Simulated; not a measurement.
A set of 12 reactions (ligand exchange), with CCSD(T)/CBS values in kJ/mol:

| reaction | ΔE |
| --- | --- |
| `B[S][GeH3]` + `BNC` → `BN(B)C` + `[SH][GeH3]` | -0.9 |
| `N[SiH](F)C[SiH3]` + CH₃NH₂ → `CN[SiH](N)F` + `C[SiH3]` | -62.0 |
| `N[SiH2][AlH][SeH]` + `OPO` → `OP(O)[SeH]` + `N[SiH2][AlH2]` | 106.0 |
| `[SiH3]S` + `O[SiH2]F` → `F[SiH2]O[SiH3]` + H₂S | -48.8 |
| `[SiH3][O][In]([SH])[Br]` + `[OH][Al]([Cl])[Cl]` → `[SiH3][O][Al]([Cl])[Cl]` + `[OH][In]([SH])[Br]` | -4.9 |
| `[SiH3][O][In]([SH])[Br]` + `OBN[SiH3]` → `OBN([SiH3])[SiH3]` + `[OH][In]([SH])[Br]` | 53.5 |
| `[SiH3]S` + `NB(O)O` → `NB(O)O[SiH3]` + H₂S | -36.6 |
| `FB1OC1[SiH2]Cl` + `BNCC` → `BN(CC)[SiH2]Cl` + `FB1CO1` | -49.9 |
| `C[BH][SbH2]` + `N[SiH](O)F` → `CBO[SiH](N)F` + `[SbH3]` | -124.0 |
| `OC[SiH2][SbH2]` + H₂Te → `OC[SiH2][TeH]` + `[SbH3]` | -19.7 |
| `CN[SiH2]N` + `[SiH3]S` → `N[SiH2]S[SiH3]` + CH₃NH₂ | -11.0 |
| `C=CC[O][AlH2]` + `C[SeH]` → `C[Se][AlH2]` + `C=CCO` | 11.6 |

Isolated molecules relaxed with PBE0-D4/def2-TZVP; ΔE leaves out vibrations. CCSD(T)/CBS adds triple-zeta CCSD(T) − MP2 to the extrapolated MP2 energy (def2 sets, frozen cores). This one scheme is used for every species. DFT in def2-TZVPP. B3LYP here is the variant with VWN-RPA as its local correlation; programs differ in this. def2 core potentials past Kr. For Br, Ge, In, Sb, Se, Te outer-core shells are correlated without core-valence functions, which leaves a few kJ/mol of doubt a bond. Scalar relativity is left out up to krypton. Each species was taken in one conformer, which may not be the lowest.

**Question.** Give the mean, mean absolute and largest difference (level minus CCSD(T)/CBS, kJ/mol) for: PBE-D4, r2SCAN-D4, ωB97X-V, B2PLYP, PBE, r2SCAN, B3LYP, HF/def2-TZVPP, SCS-MP2/def2-TZVPP, CCSD/def2-TZVPP, HF/def2-QZVPP, MP2/def2-QZVPP, HF/CBS(def2), CCSD/CBS(def2). (An estimate is asked.)

**Answer.** Computed: 
```json
{"level": "PBE-D4", "mean": "2.2", "mean absolute": "8.8", "largest": "16.7"}
{"level": "r2SCAN-D4", "mean": "0.1", "mean absolute": "4.0", "largest": "-8.4"}
{"level": "ωB97X-V", "mean": "-0.4", "mean absolute": "2.4", "largest": "-9.2"}
{"level": "B2PLYP", "mean": "-0.5", "mean absolute": "4.1", "largest": "-10.7"}
{"level": "PBE", "mean": "3.1", "mean absolute": "8.8", "largest": "18.0"}
{"level": "r2SCAN", "mean": "0.4", "mean absolute": "4.2", "largest": "8.4"}
{"level": "B3LYP", "mean": "-0.1", "mean absolute": "5.7", "largest": "-14.0"}
{"level": "HF/def2-TZVPP", "mean": "-3.8", "mean absolute": "11.9", "largest": "-22.4"}
{"level": "SCS-MP2/def2-TZVPP", "mean": "-1.1", "mean absolute": "4.0", "largest": "8.1"}
{"level": "CCSD/def2-TZVPP", "mean": "-0.5", "mean absolute": "3.8", "largest": "-8.2"}
{"level": "HF/def2-QZVPP", "mean": "-4.3", "mean absolute": "12.8", "largest": "-23.5"}
{"level": "MP2/def2-QZVPP", "mean": "-0.3", "mean absolute": "1.4", "largest": "-4.2"}
{"level": "HF/CBS(def2)", "mean": "-4.3", "mean absolute": "13.0", "largest": "-23.6"}
{"level": "CCSD/CBS(def2)", "mean": "-0.4", "mean absolute": "2.0", "largest": "-3.2"}
```

The largest T1 diagnostic in the set is 0.014, for `FB1CO1` (customary mark 0.02).

CCSD(T)/CBS is a level of theory with its own doubt, and the functionals carry their triple-zeta basis error, so these figures describe this set and don't rank the functionals.

Wall times of runs on species here (3 to 15 atoms): PBE-D4/def2-TZVPP single point (41 runs), 0.2 to 5.5 s each on 2 to 4 threads, plus one NVIDIA H100 GPU for 2 of the runs; r2SCAN-D4/def2-TZVPP single point (41 runs), 0.45 to 10 s each on 2 to 4 threads, plus one NVIDIA H100 GPU for 2 of the runs; wB97X-V/def2-TZVPP single point (41 runs), 0.45 to 18 s each on 2 to 4 threads, plus one NVIDIA H100 GPU for 2 of the runs; MP2/def2-QZVPP single point (32 runs), 3.9 to 38 s each on 2 to 4 threads, plus one NVIDIA H100 GPU for 3 of the runs; CCSD(T)/def2-TZVPP single point (41 runs), 0.3 s to 4.4 min each on 2 to 4 threads, plus one NVIDIA H100 GPU for 9 of the runs; PBE0-D4/def2-TZVP vibrational analysis (29 runs), 1.5 s to 2.9 min each on 2 to 4 threads, plus one NVIDIA H100 GPU for one of the runs. They ran on various AMD EPYC, Arm Neoverse and Intel Xeon processors (where recorded). Some hosts and some GPUs were shared with other jobs. The program was a development build.
